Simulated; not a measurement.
Trial structure: ZrBr4, start shape: square planar.

```xyz
5

Zr     0.0000     0.0000     0.0000
Br     2.8763     0.0000     0.0000
Br     0.0000     2.8763     0.0000
Br    -2.8763     0.0000     0.0000
Br     0.0000    -2.8763     0.0000
```
Charge 0, spin multiplicity 1.

Level of theory: PBE0-D3(BJ)/def2-TZVP with def2 ECPs, restricted.

After 6 energy evaluations the energy has fallen by 56.9 kcal/mol and the intended bonds are there, in a shape that is square planar. The end point (D4h): first-order saddle, 66i cm⁻¹. The lowest imaginary mode moves mainly Br2, Br3, Br4, Br5. The symmetry of the start probably held the run here.
Pushed off the saddle, the structure relaxes by a further 48.3 kcal/mol and now the bonds are those of the previous point, in a shape that is tetrahedral (now against before: Br–Zr 2.47 against 2.52 Å; sorted bond angles differing by up to 71°). The end point (Td): minimum.

Final distances Zr1–Br2 2.467 Å, Zr1–Br3 2.467 Å, Zr1–Br4 2.467 Å, Zr1–Br5 2.467 Å; angles at Zr1 109, 109, 109, 109, 109, 109°.

Bonds are judged by distance (1.2 times the sum of covalent radii, 1.32 for bridging hydrogen, 1.5 where pieces are held stiffly; atoms across a flat four-ring of two O, N, S or halogen bridges, and doubly bridged s-block atoms, are not joined).
